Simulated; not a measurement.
Kinetic energies: the exact non-interacting value of the Kohn-Sham orbitals and orbital-free approximations, as 100 (|E| - |E exact|)/|E exact|, negative where the magnitude is too small. Species: Cd [Kr] 4d10 5s2; Hg [Hg]; Fr54+ [Ar] 3d10 4s2 4p3; P4+ [Ne] 3s1; Mo [Kr] 4d5 5s1. All-electron calculation, non-relativistic Kohn-Sham, LDA (Slater exchange, Perdew-Wang correlation), spin-polarised, spherical densities, point nucleus. Program: a radial shooting solver on a logarithmic mesh with Libxc functionals. Every spin shell is full or empty, so the densities are truly spherical. Functionals are evaluated on that one density, not self-consistently.

| functional | Cd | Hg | Fr54+ | P4+ | Mo |
|---|---|---|---|---|---|
| exact (hartree) | 5459.10 | 18398.1 | 20218.7 | 335.228 | 3970.41 |
| Thomas-Fermi | -5.35 | -4.62 | -4.96 | -7.41 | -5.58 |
| TF + vW | +36.71 | +30.76 | +33.87 | +55.35 | +38.41 |
| TF + vW/9 | -0.68 | -0.69 | -0.65 | -0.44 | -0.69 |
| APBEK | +0.13 | +0.04 | +0.11 | +0.34 | +0.13 |
| revAPBEK | +0.31 | +0.17 | +0.27 | +0.72 | +0.33 |
| Perdew 92 | -0.67 | -0.68 | -0.64 | -0.42 | -0.68 |
| LKT | +19.45 | +15.89 | +17.82 | +32.06 | +20.50 |
| PG1 | +15.29 | +12.38 | +14.00 | +26.11 | +16.15 |
| Ernzerhof | -0.40 | -0.48 | -0.37 | +0.30 | -0.38 |

Time and hardware: 5 timed runs behind this took 0.1 to 0.29 s of wall time each (median 0.19 s), on one thread (processor not recorded).
